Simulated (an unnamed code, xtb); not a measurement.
One start relaxed at several levels (xtb for GFN2-xTB, else the unnamed code in def2-TZVP; the unnamed code runs restricted): F2H6Si3, drawn as F[Si](F)([SiH3])[SiH3].

```xyz
11

Si    -0.3363     1.3070    -1.2749
F     -0.2623    -1.9077    -1.3301
F      2.1248    -0.6829    -0.7041
Si    -0.0329    -0.7936     1.6780
Si     0.4527    -0.6297    -0.4944
H      0.2871     2.4170    -0.5392
H     -1.7937     1.3495    -1.0848
H     -0.0206     1.4233    -2.7062
H      0.4835    -2.0672     2.2006
H      0.5891     0.3259     2.4004
H     -1.4916    -0.7417     1.8548
```
Charge 0, spin multiplicity 1.

Bonds are judged by distance (1.2 times the sum of covalent radii, 1.32 for bridging hydrogen, 1.5 where pieces are held stiffly; atoms across a flat four-ring of two O, N, S or halogen bridges, and doubly bridged s-block atoms, are not joined).

```tsv
level	first stationary point	lowering from it (kcal/mol)	final structure	point group	F–Si bonds (Å)	Si–Si bonds (Å)	Si–H bonds (Å)	lowest mode (cm⁻¹)	rough cost (core-s, shared machine)
GFN2-xTB	minimum	0.0	same bonds	C2v	1.620	2.314	1.466 to 1.467	26	-
PBE	minimum	0.0	same bonds	C2v	1.622	2.362	1.495 to 1.496	74	300
B3LYP (VWN5)	minimum	0.0	same bonds	C2v	…	2.362	…	74	500
```

Question: Estimate the withheld B3LYP (VWN5) entries.

Answer: 
- B3LYP (VWN5), F–Si bonds (Å): 1.609
- B3LYP (VWN5), Si–H bonds (Å): 1.482 to 1.483

GFN2-xTB: Another start of this set ends 3.10 kcal/mol lower at this level (F[SiH2][Si@@H](F)[SiH3]; C1).
PBE: Another start of this set ends 3.23 kcal/mol lower at this level (F[SiH](F)[SiH2][SiH3]; Cs).
B3LYP (VWN5): Another start of this set ends 3.27 kcal/mol lower at this level (F[SiH](F)[SiH2][SiH3]; Cs).
